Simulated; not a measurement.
Ni2+, 26 electrons, occupied as [Ne] 3s2 3p4 3d8 4s2 (not the ground configuration).

All-electron calculation, Dirac Kohn-Sham, LDA (Slater exchange, Perdew-Wang correlation), spin-unpolarised, spherical densities, finite nucleus; open shells fill j = l - 1/2 first; Fermi nuclear charge, rms radius 3.7757 fm. Program: a radial shooting solver on a logarithmic mesh with Libxc functionals.

Energy parts (hartree):
total: -1511.63985
kinetic: 1535.62577
electron-nucleus: -3601.15594
Hartree: 613.11899
exchange-correlation: -59.22867

Orbitals (lengths in bohr, moments of r in powers of bohr; <r^-3> diverges for s and p1/2):
orbital	occ.	eigenvalue (hartree)	<r^-3>	<r^4>	<r>
1s1/2	2	-302.8190	-	0.00004002	0.05417
2s1/2	2	-37.50797	-	0.008761	0.2450
2p1/2	2	-32.98076	-	0.006332	0.2130
2p3/2	4	-32.33717	608.0	0.006658	0.2162
3s1/2	2	-5.43138	-	0.6039	0.7296
3p1/2	2	-4.03214	-	0.7606	0.7524
3p3/2	2	-3.94639	81.59	0.7979	0.7616
3d3/2	4	-1.62665	8.583	1.912	0.8536
3d5/2	4	-1.61582	8.411	1.946	0.8573
4s1/2	2	-0.98401	-	40.82	2.136

The highest occupied level is 4s1/2 at -26.776 eV. The density falls to 0.001 e/bohr^3 at r = 3.61 bohr. The electron density at the nucleus is 1.954e+04 e/bohr^3. Summed over all electrons, <r^2> = 22.12 bohr^2, which gives a Langevin (diamagnetic) susceptibility term of -17.5 x 10^-6 cm^3/mol.

Timing: the calculation behind this took 0.08 s of wall time on one thread of Arm Neoverse V2. The host was shared with other jobs.
